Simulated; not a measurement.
Values are calculated unless marked as measured or tabulated.
Task: The table gives one normalised radial function P(r) = r R(r) of Md2+ in [Rn] 5f11 7s2 (r in bohr). Level of theory: scalar-relativistic Kohn-Sham, PBE, spin-polarised, spherical densities, finite nucleus; open shells are filled with parallel spins first (spin-orbit coupling, left out, can overturn this in heavy ions); Fermi nuclear charge, rms radius 5.89 fm (estimated from 0.836 A^(1/3) + 0.57 fm) (a radial shooting solver on a logarithmic mesh with Libxc functionals).

r            P
0.0005839   0.0015
0.0006798   0.0019
0.0007977   0.0024
0.0009286   0.0030
0.00109     0.0039
0.001269    0.0049
0.001489    0.0063
0.001733    0.0080
0.002034    0.0102
0.002368    0.0128
0.002779    0.0164
0.003235    0.0206
0.003796    0.0261
0.004419    0.0326
0.005186    0.0409
0.006037    0.0506
0.007085    0.0628
0.008248    0.0764
0.009679    0.0929
0.01127     0.1104
0.01322     0.1302
0.01539     0.1493
0.01807     0.1678
0.02103     0.1816
0.02468     0.1885
0.02873     0.1841
0.03372     0.1634
0.03925     0.1252
0.04606     0.0639
0.05362    -0.0121
0.06293    -0.1023
0.07326    -0.1837
0.08597    -0.2436
0.1001     -0.2544
0.1174     -0.1999
0.1367     -0.0837
0.1604      0.0844
0.1868      0.2433
0.2192      0.3470
0.2552      0.3338
0.2995      0.1825
0.3486     -0.0590
0.4091     -0.3286
0.4763     -0.4961
0.5589     -0.4915
0.6507     -0.2934
0.7635      0.0639
0.8889      0.4437
1.043       0.7727
1.214       0.9469
1.425       0.9637
1.659       0.8493
1.947       0.6509
2.266       0.4477
2.66        0.2650
3.096       0.1408
3.634       0.0616
4.23        0.0236
4.964       0.0070
5.779       0.0017
6.782       0.0003
7.895       0.0000
9.265       0.0000

Which n and l does it have? It may be an empty orbital.

Result: n = 6, l = 1: the number of nodes gives n - l - 1 = 4, the rise at small r (about r^(l+1), flatter next to the nucleus through relativity) gives l, and the extent must fit the shell. The curve is that of 6p up; the table hardly tells the two spins apart. 6p up: eigenvalue -50.260 eV, 4 radial nodes at r = 0.0524, 0.149, 0.337, 0.744 bohr, <r> = 1.50 bohr, 90 % of the charge inside 2.15 bohr.

Run time: the calculation behind this took 0.35 s of wall time on one thread (processor not recorded).
